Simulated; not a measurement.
Gas-phase electronic energies from the program, PBE0-D4/def2-TZVP geometries. CCSD(T)/CBS is the MP2 limit (def2-TZVPP, def2-QZVPP) plus CCSD(T) − MP2 in def2-TZVPP, frozen cores. This one scheme is used for every species. For Br outer-core shells are correlated without core-valence functions, which leaves a few kJ/mol of doubt a bond. Scalar relativity is left out up to krypton. One conformer a species, not always the lowest.

Consider the formal exchange of groups at the Si–C bond: `CO[Si](C)(O)Br` + SiH₄ → `CO[Si](O)([SiH3])Br` + CH₄.

```
              species  CCSD(T)/CBS(def2) energy (Eh)
     `CO[Si](C)(O)Br`                    -3093.23026
                 SiH₄                     -291.46306
`CO[Si](O)([SiH3])Br`                    -3344.22679
                  CH₄                      -40.46206
```

**Question.** Work out ΔE.

**Answer.** ΔE = (-3344.22679) + (-40.46206) − (-3093.23026) − (-291.46306) = 0.00447 Eh = +2.8 kcal/mol.

Largest T1 diagnostic among the species: 0.011.

From PBE to PBE0 (25 % exact exchange), in def2-TZVPP and without D4, ΔE moves by +1.4 kcal/mol. In def2-TZVPP, CCSD(T) changes the Hartree–Fock value by −2.0 kcal/mol (the triples alone add −0.5 kcal/mol) and MP2 changes it by −1.1 kcal/mol.

Wall times of runs on species here: PBE0-D4/def2-TZVP relaxation (4 runs), 0.85 to 52 s each. They ran on 2 threads of AMD EPYC 7R13 (where recorded), plus one NVIDIA H100 GPU for 2 of the runs. Some shared hosts and GPUs; development build.
